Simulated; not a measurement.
Born–Oppenheimer molecular dynamics of ClGaH$_{6}$Si (9 atoms, charge 0, multiplicity 1). It starts at the highest image of a converged band, a first-order saddle point between two minima.

Computed with RKS r2SCANh/def2-mTZVP.

```yaml
ensemble: NVE (velocity Verlet)
time_step: 0.5 fs
steps_asked: 200
starting_velocities_drawn_for: 300 K
seed: 11995
```

Frames 1 fs apart, positions in Å, forces in eV/Å.

Velocities at 50 fs (Å/ps):

```
Ga -0.25 -3.01 0.82
Si 0.68 -1.66 1.48
H 1.23 -4.47 8.50
H 27.66 28.30 -28.14
H -13.84 24.25 -40.96
Cl -0.47 6.33 -0.71
H 8.80 -17.06 -5.84
H -9.60 1.15 -2.69
H 0.57 -0.37 -3.90
```

```xyz
9
Properties=species:S:1:pos:R:3:forces:R:3 time_fs=50 energy_less_start_eV=-0.130 T=444
Ga -0.705 -0.536 -0.957 -0.86 -0.37 -0.16
Si 0.566 -0.305 1.019 0.50 -0.46 0.25
H -0.137 -1.052 -2.325 0.16 0.05 0.04
H -2.285 -0.279 -0.955 0.34 0.02 0.00
H 0.285 3.142 -1.169 0.27 -0.07 0.13
Cl -0.561 2.214 -1.471 -0.38 0.13 -0.22
H 1.793 0.250 0.406 0.43 0.10 0.15
H 0.019 0.789 1.843 -0.12 0.09 0.28
H 0.989 -1.479 1.909 -0.33 0.52 -0.48
9
Properties=species:S:1:pos:R:3:forces:R:3 time_fs=51 energy_less_start_eV=-0.136 T=451
Ga -0.705 -0.539 -0.956 -0.59 -0.36 -0.12
Si 0.567 -0.306 1.020 0.49 -0.32 0.17
H -0.135 -1.057 -2.316 0.20 0.00 -0.03
H -2.256 -0.251 -0.983 0.04 0.05 0.03
H 0.272 3.166 -1.210 0.35 0.02 0.14
Cl -0.562 2.220 -1.472 -0.45 0.05 -0.22
H 1.804 0.233 0.401 0.32 0.10 0.20
H 0.009 0.791 1.841 -0.05 0.03 0.24
H 0.988 -1.477 1.903 -0.31 0.44 -0.40
9
Properties=species:S:1:pos:R:3:forces:R:3 time_fs=52 energy_less_start_eV=-0.137 T=452
Ga -0.706 -0.542 -0.956 -0.29 -0.36 -0.09
Si 0.567 -0.308 1.022 0.48 -0.08 0.03
H -0.131 -1.061 -2.308 0.24 -0.05 -0.08
H -2.226 -0.222 -1.011 -0.28 0.10 0.05
H 0.263 3.190 -1.249 0.34 0.02 0.12
Cl -0.562 2.227 -1.472 -0.43 0.07 -0.20
H 1.818 0.217 0.398 0.18 0.09 0.26
H -0.002 0.793 1.842 0.03 -0.05 0.17
H 0.984 -1.471 1.894 -0.27 0.28 -0.26
9
Properties=species:S:1:pos:R:3:forces:R:3 time_fs=53 energy_less_start_eV=-0.130 T=444
Ga -0.706 -0.545 -0.955 -0.01 -0.36 -0.07
Si 0.569 -0.310 1.023 0.44 0.23 -0.15
H -0.125 -1.066 -2.300 0.26 -0.09 -0.12
H -2.200 -0.192 -1.038 -0.55 0.15 0.07
H 0.257 3.214 -1.286 0.25 -0.07 0.08
Cl -0.563 2.233 -1.473 -0.34 0.17 -0.16
H 1.833 0.203 0.397 0.03 0.07 0.31
H -0.012 0.794 1.845 0.11 -0.13 0.10
H 0.977 -1.462 1.881 -0.20 0.05 -0.07
9
Properties=species:S:1:pos:R:3:forces:R:3 time_fs=54 energy_less_start_eV=-0.116 T=428
Ga -0.707 -0.549 -0.954 0.20 -0.36 -0.07
Si 0.570 -0.312 1.025 0.39 0.56 -0.34
H -0.116 -1.071 -2.293 0.26 -0.12 -0.13
H -2.179 -0.161 -1.065 -0.73 0.18 0.07
H 0.254 3.238 -1.324 0.13 -0.22 0.05
Cl -0.564 2.239 -1.474 -0.21 0.32 -0.12
H 1.849 0.189 0.399 -0.10 0.06 0.35
H -0.021 0.794 1.848 0.18 -0.20 0.04
H 0.969 -1.453 1.868 -0.12 -0.22 0.15
9
Properties=species:S:1:pos:R:3:forces:R:3 time_fs=55 energy_less_start_eV=-0.100 T=411
Ga -0.707 -0.552 -0.953 0.30 -0.33 -0.10
Si 0.571 -0.314 1.026 0.32 0.84 -0.51
H -0.105 -1.078 -2.288 0.24 -0.14 -0.11
H -2.164 -0.128 -1.091 -0.77 0.18 0.08
H 0.251 3.259 -1.360 0.00 -0.37 0.03
Cl -0.565 2.246 -1.475 -0.07 0.48 -0.09
H 1.864 0.175 0.405 -0.21 0.06 0.38
H -0.029 0.792 1.852 0.24 -0.25 -0.01
H 0.959 -1.446 1.857 -0.05 -0.48 0.35
9
Properties=species:S:1:pos:R:3:forces:R:3 time_fs=56 energy_less_start_eV=-0.091 T=401
Ga -0.707 -0.555 -0.953 0.27 -0.27 -0.18
Si 0.573 -0.315 1.028 0.27 1.02 -0.63
H -0.091 -1.086 -2.284 0.20 -0.14 -0.06
H -2.157 -0.093 -1.116 -0.67 0.13 0.09
H 0.249 3.277 -1.397 -0.09 -0.48 0.02
Cl -0.566 2.253 -1.476 0.03 0.60 -0.08
H 1.877 0.162 0.414 -0.27 0.07 0.37
H -0.034 0.788 1.856 0.27 -0.26 -0.03
H 0.949 -1.443 1.849 0.00 -0.67 0.49
9
Properties=species:S:1:pos:R:3:forces:R:3 time_fs=57 energy_less_start_eV=-0.094 T=404
Ga -0.708 -0.559 -0.952 0.14 -0.18 -0.29
Si 0.574 -0.316 1.028 0.23 1.02 -0.64
H -0.076 -1.095 -2.281 0.14 -0.13 0.00
H -2.156 -0.057 -1.140 -0.46 0.04 0.12
H 0.246 3.290 -1.433 -0.12 -0.52 0.02
Cl -0.567 2.259 -1.477 0.07 0.65 -0.08
H 1.887 0.150 0.427 -0.29 0.09 0.35
H -0.037 0.781 1.859 0.28 -0.24 -0.03
H 0.939 -1.447 1.845 0.01 -0.73 0.53
9
Properties=species:S:1:pos:R:3:forces:R:3 time_fs=58 energy_less_start_eV=-0.105 T=417
Ga -0.708 -0.562 -0.951 -0.02 -0.07 -0.41
Si 0.576 -0.317 1.029 0.21 0.84 -0.55
H -0.059 -1.106 -2.277 0.07 -0.11 0.08
H -2.160 -0.021 -1.163 -0.19 -0.09 0.17
H 0.242 3.299 -1.468 -0.09 -0.47 0.03
Cl -0.568 2.266 -1.478 0.05 0.61 -0.09
H 1.895 0.139 0.443 -0.26 0.11 0.30
H -0.037 0.772 1.863 0.26 -0.18 0.00
H 0.929 -1.458 1.846 -0.02 -0.65 0.46
9
Properties=species:S:1:pos:R:3:forces:R:3 time_fs=59 energy_less_start_eV=-0.116 T=429
Ga -0.708 -0.565 -0.951 -0.19 0.06 -0.54
Si 0.578 -0.317 1.030 0.20 0.51 -0.37
H -0.042 -1.118 -2.273 0.00 -0.09 0.15
H -2.165 0.014 -1.185 0.07 -0.23 0.21
H 0.237 3.303 -1.504 -0.01 -0.36 0.04
Cl -0.569 2.273 -1.479 -0.02 0.51 -0.09
H 1.900 0.129 0.462 -0.19 0.15 0.24
H -0.034 0.761 1.866 0.22 -0.10 0.05
H 0.919 -1.475 1.852 -0.09 -0.44 0.31
9
Properties=species:S:1:pos:R:3:forces:R:3 time_fs=60 energy_less_start_eV=-0.117 T=430
Ga -0.709 -0.569 -0.950 -0.33 0.17 -0.66
Si 0.580 -0.317 1.030 0.18 0.09 -0.14
H -0.024 -1.130 -2.267 -0.07 -0.07 0.21
H -2.170 0.048 -1.204 0.30 -0.37 0.26
H 0.232 3.303 -1.539 0.12 -0.19 0.03
Cl -0.569 2.281 -1.480 -0.13 0.35 -0.08
H 1.903 0.120 0.483 -0.08 0.18 0.17
H -0.029 0.750 1.870 0.17 0.00 0.12
H 0.907 -1.496 1.861 -0.16 -0.17 0.11
9
Properties=species:S:1:pos:R:3:forces:R:3 time_fs=61 energy_less_start_eV=-0.106 T=417
Ga -0.709 -0.572 -0.950 -0.42 0.28 -0.75
Si 0.581 -0.317 1.031 0.14 -0.33 0.08
H -0.007 -1.144 -2.259 -0.13 -0.05 0.24
H -2.172 0.077 -1.222 0.47 -0.48 0.30
H 0.228 3.302 -1.574 0.24 -0.03 0.02
Cl -0.570 2.288 -1.481 -0.24 0.19 -0.07
H 1.906 0.113 0.506 0.05 0.21 0.09
H -0.023 0.738 1.875 0.11 0.10 0.18
H 0.895 -1.519 1.871 -0.22 0.10 -0.10
```

Of the whole run (100 fs, mean temperature of the second half 420 K): The conserved energy stayed within 0.072 meV per atom of its start (net change 0.027 meV per atom), so the integration is sound. The kinetic energy rose, since the run started high on the potential surface and went downhill. It ends in pieces (ClH + GaH5Si), so much of that is their flight and rotation, not heat. A run of 0.1 ps of so small a system gives no equilibrium averages. The orbitals stay closed-shell, which can raise the energy where a bond breaks towards radicals; this wasn't checked here.

Run time: 12 min on 4 threads of Arm Neoverse N1, with other jobs on the host, peak memory 0.24 GiB.
